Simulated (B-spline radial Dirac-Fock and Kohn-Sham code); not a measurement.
How the binding energies of Md⁶⁰⁺ add up

System: the Md⁶⁰⁺ ion, configuration [Kr] 4d5; nuclear rms radius 5.8921 fm (A = 258).

The computed values come from a radial B-spline solver: Dirac-Fock ΔSCF + Breit + QED. The model has no electron correlation. Energies are counted from the vacuum level.

All terms are in eV, carry their sign (relaxation lowers the binding energy) and add up to the binding energy; ⟨r⟩ is the mean radius of the orbital in the initial state.

| subshell | −ε (Koopmans) | relaxation | Breit | QED | binding energy | ⟨r⟩ (bohr) |
| --- | --- | --- | --- | --- | --- | --- |
| 1s | 150118.3 | -75.41 | -671.94 | -359.04 | 149011.9 | 0.012 |
| 2s | 32058.5 | -30.80 | -89.75 | -63.44 | 31874.5 | 0.049 |
| 2p1/2 | 31112.3 | -37.08 | -147.02 | -8.27 | 30920.0 | 0.039 |
| 2p3/2 | 24942.5 | -29.29 | -72.94 | -9.03 | 24831.3 | 0.050 |
| 3s | 10854.5 | -8.36 | -20.09 | -15.20 | 10810.8 | 0.126 |
| 3p1/2 | 10430.1 | -9.61 | -32.42 | -2.49 | 10385.6 | 0.118 |
| 3p3/2 | 8922.2 | -7.29 | -15.65 | -2.67 | 8896.6 | 0.137 |
| 3d3/2 | 8283.0 | -9.73 | -14.15 | 0.90 | 8260.0 | 0.118 |
| 3d5/2 | 7995.7 | -8.85 | -9.70 | 0.23 | 7977.4 | 0.123 |
| 4s | 5012.0 | -1.35 | -6.57 | -4.94 | 4999.2 | 0.256 |
| 4p1/2 | 4810.8 | -1.54 | -10.29 | -0.78 | 4798.2 | 0.251 |
| 4p3/2 | 4313.3 | -1.15 | -4.87 | -0.90 | 4306.4 | 0.280 |
| 4d | 3971.7 | -1.27 | -3.35 | 0.13 | 3967.2 | 0.274 |

For the deepest level, K (1s), the Breit terms make up -0.451 % of the binding energy, QED -0.241 % and orbital relaxation -0.051 %.

Going to the tabulated ground configuration of the next ion removes an electron from N4,5 (4d), computed at 3967.2 eV. NIST lists 3926 ± 10 eV as the ionisation energy of this species (theoretical), -41.18 eV from the computed value. Where a p, d or f shell is open in either ion the computed value averages over both j values and all terms, while the table refers to the lowest levels; that difference holds spin-orbit splitting (largest in heavy or highly charged ions), term energies where several electrons share open shells, and correlation, and it can reach 10 % or more.
